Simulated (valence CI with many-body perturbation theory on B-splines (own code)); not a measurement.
## Forbidden lines of Cm91+

Calculated by relativistic CI+MBPT: three valence electrons over a frozen Dirac-Fock core [He], radial functions for each j: 11 s, 11 p, 10 d, 8 f, 5 g, 2 h, with the one-electron correlation potential Σ1, the two-electron term Σ2, the three-electron term Σ3, Breit, model QED; selected CI, second order for the rest, scaled by the run's own slope (own B-spline code, finite nucleus).

The last digits are not significant, and no measured levels were compared; by estimate large intervals hold to a few tenths of a per cent, small ones and those within an open d or f shell to about a per cent.

Lines 51 to 91 of 91 in falling wavelength, among levels below 255180 × 10³ cm⁻¹, chosen from the decays that carry over 1 % of a level's rate. Wavelengths and rates use the calculated energies. Electric multipoles are in the length gauge, E1 and E2 with the static RPA response of the core. Weak lines are less certain than strong ones. Lines between different terms over intervals too small for the method are left out, as are lines whose strength nearly cancels. The highest levels of a list are the least certain.

Levels are named by their leading jj configuration (3d3/2^4 stands for four electrons in 3d with j = 3/2), which in mixed levels can hold well under half, so a name can repeat and another be missing. Letters in brackets count levels of one name in rising energy.

```csv
λ vac (nm),Upper,Lower,Type,A (s⁻¹),Branch %
0.05567,(2p1/2 2p3/2 3d3/2) J=5/2 [a],(2s 2p1/2 2p3/2) J=3/2 [a],E2,2.69e+13,3.5
0.05566,(2p1/2 2p3/2 3d3/2) J=3/2 [a],(2s 2p1/2 2p3/2) J=3/2 [a],E2,4.62e+13,2.3
0.05563,(2p1/2 2p3/2 3d3/2) J=1/2 [a],(2s 2p1/2 2p3/2) J=3/2 [a],E2,5.71e+13,4.5
0.05563,(2p1/2 2p3/2 3d3/2) J=7/2,(2s 2p1/2 2p3/2) J=3/2 [a],E2,5.65e+12,1.4
0.05502,(2s 2p1/2 3d5/2) J=3/2,(2s^2 2p1/2) J=1/2,E2,6.17e+13,1.8
0.05501,(2p1/2 2p3/2 3d5/2) J=1/2,(2s 2p1/2 2p3/2) J=3/2 [b],E2,5.69e+13,1.1
0.05500,(2s 2p1/2 3d5/2) J=5/2 [b],(2s^2 2p1/2) J=1/2,E2,6.74e+13,1.4
0.05499,(2p1/2 2p3/2 3p3/2) J=3/2 [b],(2s^2 2p3/2) J=3/2,E2,2.88e+13,1.3
0.05499,(2p1/2^2 3d5/2) J=5/2,(2s 2p1/2^2) J=1/2,E2,6.44e+13,1.4
0.05497,(2s 2p3/2 3d5/2) J=3/2 [a],(2s^2 2p3/2) J=3/2,E2,4.27e+13,1.5
0.05493,(2s 2p3/2 3d5/2) J=1/2,(2s^2 2p3/2) J=3/2,E2,7.12e+13,1.6
0.05492,(2p1/2 2p3/2 3d5/2) J=7/2 [a],(2s 2p1/2 2p3/2) J=5/2,E2,4.42e+12,1.8
0.05488,(2p1/2 2p3/2 3d5/2) J=9/2,(2s 2p1/2 2p3/2) J=5/2,E2,7.37e+13,44.5
0.05482,(2p1/2 2p3/2 3d5/2) J=7/2 [a],(2s 2p1/2 2p3/2) J=3/2 [a],E2,6.72e+13,28.0
0.05476,(2s 2p3/2 3d5/2) J=7/2 [b],(2s^2 2p3/2) J=3/2,E2,5.63e+13,3.9
0.05458,(2s 2p1/2 4f7/2) J=7/2 [a],(2s 2p1/2 2p3/2) J=3/2 [b],E2,1.10e+13,1.0
0.05449,(2p1/2^2 4f7/2) J=7/2,(2p1/2^2 2p3/2) J=3/2,E2,3.36e+13,3.3
0.05448,(2s 2p1/2 4f7/2) J=5/2,(2s 2p1/2 2p3/2) J=1/2,E2,2.54e+13,2.4
0.05448,(2s 2p1/2 4f7/2) J=7/2 [b],(2s 2p1/2 2p3/2) J=3/2 [b],E2,2.13e+13,2.0
0.05421,(2s 2p1/2 4f7/2) J=9/2,(2s 2p1/2 2p3/2) J=5/2,E2,2.74e+13,2.6
0.05421,(2s 2p1/2 4f7/2) J=7/2 [a],(2s 2p1/2 2p3/2) J=3/2 [a],E2,1.99e+13,1.8
0.05413,(2s^2 4f7/2) J=7/2,(2s^2 2p3/2) J=3/2,E2,2.75e+13,2.5
0.04897,(2s 2p1/2 5f7/2) J=7/2 [a],(2s 2p1/2 2p3/2) J=3/2 [b],E2,5.75e+12,1.1
0.04890,(2p1/2^2 5f7/2) J=7/2,(2p1/2^2 2p3/2) J=3/2,E2,2.29e+13,4.3
0.04890,(2s 2p1/2 5f7/2) J=5/2,(2s 2p1/2 2p3/2) J=1/2,E2,1.55e+13,2.9
0.04889,(2s 2p1/2 5f7/2) J=7/2 [b],(2s 2p1/2 2p3/2) J=3/2 [b],E2,1.31e+13,2.4
0.04868,(2s 2p1/2 5f7/2) J=9/2,(2s 2p1/2 2p3/2) J=5/2,E2,2.27e+13,4.2
0.04867,(2s 2p1/2 5f7/2) J=7/2 [a],(2s 2p1/2 2p3/2) J=3/2 [a],E2,1.70e+13,3.1
0.04861,(2s^2 5f7/2) J=7/2,(2s^2 2p3/2) J=3/2,E2,2.28e+13,4.2
0.04472,(2s 2p1/2 4f5/2) J=5/2 [a],(2s 2p1/2^2) J=1/2,E2,1.28e+13,1.1
0.04466,(2s 2p1/2 4f5/2) J=5/2 [b],(2s 2p1/2^2) J=1/2,E2,1.90e+13,1.7
0.04466,(2s 2p1/2 4f5/2) J=3/2,(2s 2p1/2^2) J=1/2,E2,3.22e+13,2.9
0.04447,(2s^2 4f5/2) J=5/2,(2s^2 2p1/2) J=1/2,E2,2.54e+13,2.2
0.04423,(2s 2p1/2 4d3/2) J=5/2,(2s^2 2p1/2) J=1/2,E2,9.95e+12,1.4
0.04421,(2p1/2^2 4d3/2) J=3/2,(2s 2p1/2^2) J=1/2,E2,1.36e+13,1.9
0.04092,(2s 2p1/2 5p3/2) J=5/2,(2s 2p1/2^2) J=1/2,E2,1.78e+12,1.3
0.04084,(2s 2p1/2 5f5/2) J=5/2 [a],(2s 2p1/2^2) J=1/2,E2,9.53e+12,1.7
0.04079,(2s 2p1/2 5f5/2) J=5/2 [b],(2s 2p1/2^2) J=1/2,E2,1.34e+13,2.4
0.04079,(2s 2p1/2 5f5/2) J=3/2,(2s 2p1/2^2) J=1/2,E2,2.32e+13,4.0
0.04076,(2s^2 5p3/2) J=3/2,(2s^2 2p1/2) J=1/2,E2,2.08e+12,1.2
0.04063,(2s^2 5f5/2) J=5/2,(2s^2 2p1/2) J=1/2,E2,1.88e+13,3.3
```

Run time: the calculation behind this needed 73 s (wall time) on one thread of Arm Neoverse V2. The host was shared, so the time is rough.
